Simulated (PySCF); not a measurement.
F$_{3}$Ge, charge +1, singlet, geometry from GFN2-xTB (a state made from the parent by changing its charge); B3LYP/def2-SVP (PySCF).

Here is a job for PySCF.
```python
from pyscf import gto, scf, dft

mol = gto.Mole()
mol.atom = '''
    F    -1.069555   -1.297311    0.037321
    Ge    0.000000    0.000000   -0.000000
    F     1.658496   -0.277901   -0.022770
    F    -0.588941    1.575212   -0.014551
'''
mol.basis = 'def2-svp'
mol.charge = 1
mol.spin = 0
mol.verbose = 4
mol.build()

mf = dft.UKS(mol)
mf.xc = 'b3lyp'
mf.kernel()
```

Problem. Predict the main parts of the log of this PySCF run.

Solution. 
```
PySCF version 2.14.0

[INPUT] verbose = 4
[INPUT] num. atoms = 4
[INPUT] num. electrons = 58
[INPUT] charge = 1
[INPUT] spin (= nelec alpha-beta = 2S) = 0
[INPUT] symmetry False subgroup None
[INPUT] Mole.unit = angstrom
[INPUT] Symbol           X                Y                Z      unit          X                Y                Z       unit  Magmom
[INPUT]  1 F     -1.069555000000  -1.297311000000   0.037321000000 AA   -2.021166025159  -2.451562488386   0.070526468695 Bohr   0.0
[INPUT]  2 Ge     0.000000000000   0.000000000000   0.000000000000 AA    0.000000000000   0.000000000000   0.000000000000 Bohr   0.0
[INPUT]  3 F      1.658496000000  -0.277901000000  -0.022770000000 AA    3.134103218687  -0.525156779743  -0.043029063856 Bohr   0.0
[INPUT]  4 F     -0.588941000000   1.575212000000  -0.014551000000 AA   -1.112937193527   2.976719268128  -0.027497404839 Bohr   0.0

nuclear repulsion = 316.00638071868
number of shells = 30
number of NR pGTOs = 146
number of NR cGTOs = 74
basis = def2-svp
ecp = {}

******** <class 'pyscf.dft.uks.UKS'> ********
method = UKS
initial guess = minao
damping factor = 0
level_shift factor = 0
DIIS = <class 'pyscf.scf.diis.CDIIS'>
diis_start_cycle = 1
diis_space = 8
diis_damp = 0
SCF conv_tol = 1e-09
SCF conv_tol_grad = None
SCF max_cycles = 50
direct_scf = True
direct_scf_tol = 1e-13
number electrons alpha = 29  beta = 29
XC library pyscf.dft.libxc version 7.1.2
    S. Lehtola, C. Steigemann, M. J. T. Oliveira, and M. A. L. Marques,  SoftwareX 7, 1–5 (2018)
XC functionals = b3lyp
    P. J. Stephens, F. J. Devlin, C. F. Chabalowski, and M. J. Frisch,  J. Phys. Chem. 98, 11623 (1994)
radial grids:
    Treutler-Ahlrichs [JCP 102, 346 (1995); DOI:10.1063/1.469408] (M4) radial grids

becke partition: Becke, JCP 88, 2547 (1988); DOI:10.1063/1.454033
pruning grids: <function nwchem_prune>
grids dens level: 3
symmetrized grids: False
atomic radii adjust function: <function treutler_atomic_radii_adjust>
small_rho_cutoff = 0
Set gradient conv threshold to 3.16228e-05
tot grids = 63432
init E= -2375.53227154619
cycle= 1 E= -2375.50829528488  delta_E= 0.024  |g|= 0.826  |ddm|= 1.82
cycle= 2 E= -2374.73460518219  delta_E= 0.774  |g|= 1.75  |ddm|= 2.18
cycle= 3 E= -2375.76403163304  delta_E= -1.03  |g|= 0.0675  |ddm|=  1.4
cycle= 4 E= -2375.76461225994  delta_E= -0.000581  |g|= 0.0399  |ddm|= 0.0447
cycle= 5 E= -2375.76500105507  delta_E= -0.000389  |g|= 0.00287  |ddm|= 0.0174
cycle= 6 E= -2375.76500296048  delta_E= -1.91e-06  |g|= 0.000399  |ddm|= 0.00124
cycle= 7 E= -2375.7650030404  delta_E= -7.99e-08  |g|= 8.25e-05  |ddm|= 0.000572
cycle= 8 E= -2375.7650030432  delta_E= -2.8e-09  |g|= 4.65e-05  |ddm|= 0.00012
cycle= 9 E= -2375.76500304397  delta_E= -7.66e-10  |g|= 1.29e-05  |ddm|= 3.84e-05
Extra cycle  E= -2375.76500304389  delta_E= 8.14e-11  |g|= 2.35e-05  |ddm|= 2.69e-05
converged SCF energy = -2375.76500304389  <S^2> = 7.1057826e-11  2S+1 = 1
```
